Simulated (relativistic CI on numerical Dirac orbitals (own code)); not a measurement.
Line list: Electric-dipole lines, Ac83+

Calculated at this level of theory: Dirac-Coulomb-Breit CI, orbitals from a KLI potential per configuration, a model potential for QED, unscaled Slater integrals (own radial code, finite nucleus).

Configuration list (outside the closed core 1s2): 2s²2p², 2s2p³, 2p⁴, 2s²2p3s, 2p³3s, 2s²2p3p, 2p³3p, 2s²2p3d, 2p³3d, 2s2p²3s, 2s2p²3p, 2s2p²3d, 2s²2p4s, 2s²2p4p, 2s²2p4d, 2s²2p4f. Levels of other configurations are missing.

| λ vac (nm) | Lower | Upper | A (s⁻¹) | gf | Branching (%) |
| --- | --- | --- | --- | --- | --- |
| 0.06491 | 2s²2p² ¹D2 [3] | 2s²2p4d ³F°3 [142] | 1.16e+15 | 5.11e-01 | 76.7 |
| 0.07034 | 2s²2p² ³P1 [2] | 2s²2p3d ³P°1 [71] | 2.84e+15 | 6.31e-01 | 64.8 |
| 0.07037 | 2s2p³ ⁵S°2 [8] | 2s2p²3d ⁵P1 [178] | 3.29e+15 | 7.33e-01 | 80.2 |
| 0.07038 | 2s2p³ ⁵S°2 [8] | 2s2p²3d ⁵D3 [176] | 1.51e+15 | 7.83e-01 | 41.2 |
| 0.07039 | 2s2p³ ⁵S°2 [8] | 2s2p²3d ⁵D2 [175] | 2.58e+15 | 9.60e-01 | 74.1 |
| 0.07040 | 2s²2p² ³P1 [2] | 2s²2p3d ³D°2 [69] | 1.70e+15 | 6.30e-01 | 44.8 |
| 0.07043 | 2s²2p² ¹D2 [3] | 2s²2p3d ³F°3 [70] | 3.36e+15 | 1.75e+00 | 96.3 |
| 0.07047 | 2s²2p² ¹D2 [3] | 2s²2p3d ³D°2 [69] | 1.72e+15 | 6.38e-01 | 45.3 |
| 0.07051 | 2s2p³ ¹D°2 [12] | 2s2p²3d ³F3 [187] | 3.37e+15 | 1.76e+00 | 95.3 |
| 0.07057 | 2s2p³ ³D°3 [9] | 2s2p²3d ³F4 [177] | 3.45e+15 | 2.32e+00 | 98.6 |
| 0.07057 | 2s2p³ ³D°3 [9] | 2s2p²3d ⁵D3 [176] | 1.86e+15 | 9.73e-01 | 50.9 |
| 0.07065 | 2s²2p² ³P0 [1] | 2s²2p3d ³D°1 [32] | 4.51e+15 | 1.01e+00 | 88.6 |
| 0.07068 | 2s2p³ ³P°2 [4] | 2s2p²3d ³P1 [97] | 4.14e+15 | 9.30e-01 | 89.5 |
| 0.07073 | 2s2p³ ³P°2 [4] | 2s2p²3d ³D2 [93] | 3.75e+15 | 1.41e+00 | 85.2 |
| 0.07076 | 2s2p³ ¹P°1 [5] | 2s2p²3d ³F2 [103] | 4.42e+15 | 1.66e+00 | 94.1 |
| 0.07076 | 2s2p³ ¹P°1 [5] | 2s2p²3d ³D1 [102] | 3.93e+15 | 8.85e-01 | 87.4 |
| 0.07076 | 2s2p³ ³P°2 [4] | 2s2p²3d ³D3 [92] | 3.61e+15 | 1.90e+00 | 92.7 |
| 0.07381 | 2s²2p² ¹D2 [3] | 2s2p²3p ³D°3 [55] | 1.17e+15 | 6.68e-01 | 99.3 |
| 0.08577 | 2s2p³ ³D°3 [9] | 2s2p²3d ³F4 [116] | 1.14e+15 | 1.13e+00 | 92.2 |
| 0.08594 | 2s²2p² ³P2 [6] | 2s²2p3d ³D°3 [83] | 4.81e+15 | 3.73e+00 | 98.3 |
| 0.08606 | 2s²2p² ³P2 [6] | 2s²2p3d ¹D°2 [81] | 2.26e+15 | 1.25e+00 | 95.5 |
| 0.08617 | 2s²2p² ³P1 [2] | 2s²2p3d ³P°2 [33] | 2.81e+15 | 1.56e+00 | 89.7 |
| 0.08623 | 2s2p³ ⁵S°2 [8] | 2s2p²3d ³F3 [107] | 4.36e+15 | 3.40e+00 | 95.7 |
| 0.08624 | 2s²2p² ¹D2 [3] | 2s²2p3d ³F°3 [34] | 3.30e+15 | 2.58e+00 | 100.0 |
| 0.08626 | 2s2p³ ⁵S°2 [8] | 2s2p²3d ³P2 [106] | 2.21e+15 | 1.23e+00 | 77.0 |
| 0.08627 | 2s2p³ ³D°3 [9] | 2s2p²3d ³F4 [111] | 4.22e+15 | 4.23e+00 | 99.5 |
| 0.08629 | 2s2p³ ³D°3 [9] | 2s2p²3d ³D3 [110] | 2.53e+15 | 1.98e+00 | 78.2 |
| 0.08631 | 2s2p³ ³P°2 [16] | 2s2p²3d ³P2 [196] | 4.34e+15 | 2.43e+00 | 91.6 |
| 0.08634 | 2s²2p² ¹S0 [7] | 2s²2p3d ¹P°1 [88] | 3.29e+15 | 1.10e+00 | 91.0 |
| 0.08635 | 2s2p³ ³P°2 [4] | 2s2p²3d ³D3 [39] | 3.31e+15 | 2.59e+00 | 100.0 |
| 0.08639 | 2s2p³ ³S°1 [11] | 2s2p²3d ³P2 [117] | 4.26e+15 | 2.38e+00 | 87.3 |
| 0.08641 | 2s2p³ ³P°2 [16] | 2s2p²3d ³D3 [194] | 3.04e+15 | 2.38e+00 | 97.8 |
| 0.08642 | 2s2p³ ¹D°2 [12] | 2s2p²3d ¹F3 [118] | 4.62e+15 | 3.62e+00 | 97.2 |
| 0.08642 | 2s2p³ ³P°1 [13] | 2s2p²3d ³D2 [120] | 2.36e+15 | 1.32e+00 | 69.1 |
| 0.08664 | 2p⁴ ³P2 [14] | 2p³3d ³D°3 [135] | 5.35e+15 | 4.21e+00 | 98.2 |
| 0.08675 | 2p⁴ ³P2 [14] | 2p³3d ³D°2 [134] | 2.37e+15 | 1.34e+00 | 96.0 |
| 0.08692 | 2s2p³ ¹P°1 [5] | 2s2p²3d ³D2 [40] | 2.98e+15 | 1.69e+00 | 89.9 |
| 0.08704 | 2p⁴ ¹S0 [15] | 2p³3d ³D°1 [136] | 3.32e+15 | 1.13e+00 | 88.9 |
| 0.24467 | 2s²2p3p ³D2 [29] | 2s²2p4d ³F°3 [142] | 3.47e+14 | 2.18e+00 | 23.0 |
| 0.24773 | 2s²2p3d ³F°2 [31] | 2s²2p4f ³G3 [143] | 6.97e+14 | 4.49e+00 | 92.5 |
| 0.24910 | 2s²2p3d ³D°1 [32] | 2s²2p4f ³F2 [144] | 6.24e+14 | 2.90e+00 | 80.8 |
| 0.25855 | 2s²2p3d ³P°2 [33] | 2s²2p4f ³D3 [146] | 6.28e+14 | 4.41e+00 | 85.8 |
| 0.25891 | 2s²2p3d ³F°3 [34] | 2s²2p4f ³G4 [145] | 7.07e+14 | 6.40e+00 | 96.9 |
| 0.31435 | 2s²2p² ³P1 [2] | 2s2p³ ³S°1 [11] | 1.15e+14 | 5.13e-01 | 89.2 |
| 0.31525 | 2s²2p² ¹D2 [3] | 2s2p³ ¹D°2 [12] | 1.17e+14 | 8.75e-01 | 92.5 |

Terms are leading LS components. Brackets give the number of a level in order of energy, since labels repeat. The list gives strong lines, with weight on those to low levels, without lines whose two gauges differ by over a factor of 2.5, among the lowest 200 of 274 levels, so that lines to higher ones, which can be the strongest, are missing. Levels whose partners in the same complex of configurations lie outside the list can be far off, and so can their lines. Rates are taken at the computed energies, electric ones in the length gauge.

At this charge energies of transitions that change n are usually good to better than 1 %, and those within a shell (Δn = 0) to a few per cent.

Question: From the table, what is the radiative lifetime of 2s²2p4d ³F°3?

Answer: The listed rates from this level add up to about 1.50e+15 s⁻¹, 100 % of its decay; with all channels τ = 6.64e-16 s.

LS names give the leading component of a level, which can be under half, so a name can repeat, a term be missing and a line seem to break the LS rules.

Timing: the run behind this took 0.63 s of wall time on one thread (processor not recorded).
